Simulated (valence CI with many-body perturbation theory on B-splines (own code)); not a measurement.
# Db40+: what the settings do

Computed by relativistic CI+MBPT: five valence electrons over a frozen Dirac-Fock core [Kr] 4d10 4f14, radial functions for each j: 6 s, 6 p, 5 d, 3 f, 1 g, with the one-electron correlation potential Σ1, the two-electron term Σ2, the three-electron term Σ3, Breit, model QED; selected CI, second order for the rest, scaled by the run's own slope (own B-spline code, finite nucleus).

The last digits are not significant, and no measured levels were compared; by estimate large intervals hold to a few tenths of a per cent, small ones and those within an open d or f shell to about a per cent. The list stops below the first excitations out of the core. The start configuration was taken from a lighter ion of the sequence.

The reference run has the lowest level (5s^2 5p1/2^2 5p3/2) J=3/2 and an ionisation energy of 1519.26 eV. Its largest variational space holds 10000 state functions.

Levels are named by their leading jj configuration (3d3/2^4 stands for four electrons in 3d with j = 3/2), which in mixed levels can hold well under half, so a name can repeat and another be missing.

Changed runs:
A. core polarisation of operators on → off
B. averaging of valence orbitals over low configurations on → off
C. averaging of valence orbitals over low configurations on → off; box radius (bohr) 3.6421 → 1.79
D. box radius (bohr) 3.6421 → 0.51 (bad on purpose)

Excitation energies of the reference run in cm⁻¹, and shifts in cm⁻¹:

| Level | Reference | A | B | C |
| --- | --- | --- | --- | --- |
| (5s^2 5p1/2^2 5d3/2) J=3/2 | 1180490 | 0 | +18 | +34 |
| (5s^2 5p1/2 5p3/2^2) J=3/2 | 1344150 | 0 | +19 | +34 |
| (5s^2 5p1/2 5p3/2^2) J=5/2 | 1376910 | 0 | +12 | +26 |
| (5s^2 5p1/2 5p3/2^2) J=1/2 | 1420940 | 0 | -0.7 | +13 |
| (5s^2 5p1/2^2 5d5/2) J=5/2 | 1465460 | 0 | +17 | +37 |
| (5s 5p1/2^2 5p3/2^2) J=5/2 | 2120950 | 0 | +28 | +46 |
| (5s 5p1/2^2 5p3/2^2) J=1/2 | 2215900 | 0 | +8.4 | +25 |
| (5s 5p1/2^2 5p3/2^2) J=3/2 | 2223350 | 0 | +8.8 | +23 |
| Ionisation energy (eV) | 1519.26 | 0 | +0.0056 | +0.01 |

No effect on these energies: A.

Run D: It gave no result. The program said: "need at least one array to concatenate".

Run times: 5 timed runs behind this (1 unconverged or failed) lasted 38 to 93 s of wall time each (median 68 s), on one thread of Intel Xeon Platinum 8375C (Ice Lake). The hosts were shared with other jobs.
